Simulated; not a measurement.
# Ge26H32 nanodot (charge 0, multiplicity 1)

Calculation: PBE-D3(BJ)/def2-SVP.

* **HOMO**: -5.88 eV
* **dipole moment**: 0.00 D
* **LUMO**: -1.95 eV
* **HOMO–LUMO gap**: 3.93 eV
* **vertical ionisation energy (Delta-SCF)**: 7.18 eV
* **total energy**: -54007.1496 Ha

```xyz
58

Ge    -1.4047    -1.4046    -1.4047
Ge    -1.4046     1.4047     1.4048
Ge     1.4046    -1.4047     1.4048
Ge     1.4046     1.4046    -1.4048
Ge    -2.8515     0.0000     0.0000
Ge     0.0000    -2.8515     0.0000
Ge     0.0000     0.0000    -2.8518
Ge     0.0000     0.0000     2.8518
Ge     0.0000     2.8515     0.0000
Ge     2.8515     0.0000     0.0000
Ge    -4.2498    -1.4269     1.4270
Ge    -4.2498     1.4270    -1.4270
Ge    -1.4270    -4.2498     1.4270
Ge    -1.4271    -1.4271     4.2498
Ge    -1.4271     1.4271    -4.2498
Ge    -1.4269     4.2498    -1.4270
Ge     1.4269    -4.2498    -1.4270
Ge     1.4271    -1.4271    -4.2498
Ge     1.4271     1.4271     4.2498
Ge     1.4270     4.2498     1.4270
Ge     4.2498    -1.4270    -1.4270
Ge     4.2498     1.4269     1.4270
Ge    -2.8459    -2.8458     2.8457
Ge    -2.8458     2.8459    -2.8457
Ge     2.8458    -2.8459    -2.8457
Ge     2.8459     2.8458     2.8457
H     -2.3076    -2.3075    -2.3075
H     -2.3075     2.3076     2.3075
H      2.3076    -2.3076     2.3075
H      2.3076     2.3075    -2.3076
H     -5.1684    -2.3083     0.5287
H     -5.1680    -0.5284     2.3086
H     -5.1680     0.5285    -2.3086
H     -5.1684     2.3083    -0.5287
H     -2.3083    -5.1684     0.5287
H     -0.5285    -5.1680     2.3086
H     -2.3087    -0.5288     5.1682
H     -0.5289    -2.3087     5.1682
H     -2.3087     0.5289    -5.1682
H     -0.5289     2.3087    -5.1682
H     -2.3083     5.1684    -0.5287
H     -0.5285     5.1680    -2.3086
H      0.5284    -5.1680    -2.3086
H      2.3083    -5.1684    -0.5287
H      0.5288    -2.3087    -5.1682
H      2.3087    -0.5289    -5.1682
H      0.5289     2.3087     5.1682
H      2.3087     0.5288     5.1682
H      0.5285     5.1680     2.3086
H      2.3083     5.1684     0.5287
H      5.1684    -2.3083    -0.5287
H      5.1680    -0.5285    -2.3086
H      5.1680     0.5285     2.3086
H      5.1684     2.3083     0.5287
H     -3.7483    -3.7482     3.7481
H     -3.7482     3.7483    -3.7481
H      3.7482    -3.7483    -3.7481
H      3.7483     3.7482     3.7481
```
